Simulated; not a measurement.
Consider the ligand exchange at the In–N bond: `C[N](C)[In]([OH])[Cl]` + HBr → `[OH][In]([Cl])[Br]` + `CNC`.

Program: an electronic-structure code. Geometries: PBE0-D4/def2-TZVP. ΔE: electronic, gas phase. CBS: MP2 limit from def2 TZ/QZ plus the TZ coupled-cluster correction, frozen cores. Functionals use def2-TZVPP. B3LYP here is the variant with VWN-RPA as its local correlation; programs differ in this. def2 core potentials past Kr. For Br, In outer-core shells are correlated without core-valence functions, which leaves a few kJ/mol of doubt a bond. Scalar relativity is left out up to krypton. Each species was taken in one conformer, which may not be the lowest.

```tsv
level	ΔE (kJ/mol)
B3LYP-D4	-122.1
ωB97X-V	-122.3
HF/def2-QZVPP	-152.6
MP2/def2-QZVPP	-112.3
```

What does CCSD(T)/CBS give? (Best estimate.)

The calculation gave: -115.1 kJ/mol. The listed levels differ from it by -7.0, -7.2, -37.5, 2.8 kJ/mol.

Largest T1 diagnostic among the species: 0.015.

From PBE to PBE0 (25 % exact exchange), in def2-TZVPP and without D4, ΔE moves by −7.3 kJ/mol. The D4 term adds +7.8 kJ/mol with B3LYP and +4.5 kJ/mol with PBE0; it sums over pairs of atoms, weighted by their polarisabilities, and B3LYP, whose exchange is more repulsive, gets the larger term. In def2-TZVPP, CCSD(T) changes the Hartree–Fock value by +40.4 kJ/mol (the triples alone add +4.7 kJ/mol) and MP2 changes it by +42.0 kJ/mol.

CCSD(T)/CBS has its own doubt, a few kJ/mol and more with outer-core shells, so smaller differences from it don't rank the levels.

Wall-clock times of runs on species here (2 to 13 atoms): PBE0-D4/def2-TZVPP single point (4 runs), 0.5 to 3.1 s each on 2 to 4 threads, plus one NVIDIA H100 GPU for one of the runs; PBE0-D4/def2-TZVP vibrational analysis (3 runs), 3.5 to 98 s each on 2 to 4 threads. The processor was AMD EPYC 7R13 (where recorded). Some hosts and some GPUs were shared with other jobs. The program was a development build.
